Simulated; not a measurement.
A basis-limit estimate, worked out

An elementary step of C2H8BN, singlet (C₂H₈BN ([CH3][BH][NH][CH3]) → CH₅N ([CH3][NH2]) + CH₃B ([BH][CH2]) (still joined by a long B–N bond); bonds formed: N2–H5; bonds broken: C4–H5; bonds weakened to dative contacts: B1–N2). “Start” is the structure reached by relaxing down from the saddle towards the reactants; PBE0-D4/def2-TZVP structures. The saddle:

```xyz
12
angstrom
B 0.1060 -0.3772 1.1003
N 0.0781 0.8237 0.1148
C -0.8460 0.8851 -1.0040
C 0.7283 -1.5110 0.4307
H 1.0897 -0.0376 0.1058
H -0.0057 -0.1589 2.2695
H 0.2346 1.7176 0.5553
H -0.8246 -0.0624 -1.5410
H -0.5617 1.6760 -1.7008
H -1.8757 1.0597 -0.6719
H 1.1612 -2.3355 0.9875
H 0.7158 -1.6795 -0.6462
```

Basis: def2-TZVPP and def2-QZVPP; cores frozen in the correlated methods.

Energies in eV:

| quantity | saddle | start |
| --- | --- | --- |
| Hartree–Fock, triple zeta (X = 3) | -4339.77779 | -4343.75785 |
| Hartree–Fock, quadruple zeta (X = 4) | -4339.99342 | -4343.97347 |
| MP2 correlation, X = 3 | -19.02156 | -18.33342 |
| MP2 correlation, X = 4 | -20.21993 | -19.52064 |
| CCSD(T) correlation, X = 3 | -20.89043 | -20.27336 |

Task: Work out the barrier at the basis limit: extrapolate Hartree–Fock as E(X) = E∞ + A exp(−7.88 √X) and the MP2 correlation as E(X) = E∞ + B X^−2.97 (the exponents that Neese and Valeev fitted for def2-TZVPP and QZVPP), then add CCSD(T) − MP2 in triple zeta.

Result: Each step is linear, so take the differences first (saddle − start): Hartree–Fock 3.98006 (X = 3) and 3.98005 (X = 4); MP2 correlation -0.68814 and -0.69929; CCSD(T) correlation -0.61707.
Two points give E∞ = E(4) + w [E(4) − E(3)], with w = 1/(exp(7.88 (2 − √3)) − 1) = 0.1377 for Hartree–Fock and w = 1/((4/3)^2.97 − 1) = 0.7407 for the correlation.
Hartree–Fock: 3.98005 + 0.1377 × (-0.00001) = 3.9800 eV.
MP2 correlation: -0.69929 + 0.7407 × (-0.01115) = -0.7075 eV.
CCSD(T) − MP2: -0.61707 − (-0.68814) = 0.0711 eV.
Sum: 3.9800 + (-0.7075) + 0.0711 = 3.3436 eV, or 77.11 kcal/mol. Plain CCSD(T) in triple zeta gives 3.3630 eV, so the larger basis shifts the result by -0.0194 eV.

The T1 diagnostic stays at or below 0.012.

Labels in which every atom is bracketed show which atoms are joined, not bond orders.

For scale, one of the runs: CCSD(T)/def2-TZVPP, 236 basis functions, launched by `dft run in.yaml --threads 4 --pin off --events-out ev --progress --plain --max-ram 9574MiB`. Time: 92 s of wall clock on 4 CPU threads of an Intel Xeon; the host was shared. Peak host memory: 4.5 GiB.
